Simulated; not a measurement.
The structure below was handed to an optimiser as a first guess. C3H6Al2 (intended: SMILES [AlH2][C]1=C[C@@H]1[AlH2]), bond C4-H9 stretched by 0.9 A.

```xyz
11

Al     2.3871    -0.2876    -0.1115
C      0.4411    -0.5700    -0.0652
C     -0.7557    -1.2035    -0.5866
C     -0.8169    -0.3151     0.4934
Al    -1.5556     1.4671    -0.0024
H      3.2771    -1.0442    -1.2002
H      3.0720     0.7045     0.9356
H     -1.2399    -1.8723    -1.2893
H     -1.1095    -1.2283     2.2590
H     -0.5644     2.6523    -0.4056
H     -3.1353     1.6971    -0.0272
```
Charge 0, spin multiplicity 1.

Does this structure survive relaxation with PBE0/def2-TZVP, restricted, and what comes out?

After 28 energy evaluations the energy has fallen by 3.90 eV and the intended bonds are there. Against the start: Newly counted as bonds: C4–H9 (2.01 → 1.09 Å). The end point (C1): minimum.

Final geometry:
```xyz
11

Al     2.3661    -0.3173     0.0429
C      0.4869    -0.6508    -0.0837
C     -0.5155    -1.2717    -0.6201
C     -0.9941    -0.3421     0.4376
Al    -1.6740     1.4354     0.0917
H      3.3293    -0.9912    -1.0182
H      2.9075     0.6239     1.1952
H     -0.8493    -2.0164    -1.3262
H     -1.2598    -0.8252     1.3834
H     -1.1419     2.1841    -1.2089
H     -2.6553     2.1712     1.1063
```

Another start of this set ends 0.44 eV lower at this level ([AlH2][C]1C[C]1[AlH2]; Cs). The multiplicity was held at 1; other spin states were not compared, and one may lie lower. Bonds are judged by distance (1.2 times the sum of covalent radii, 1.32 for bridging hydrogen, 1.5 where pieces are held stiffly; atoms across a flat four-ring of two O, N, S or halogen bridges, and doubly bridged s-block atoms, are not joined).
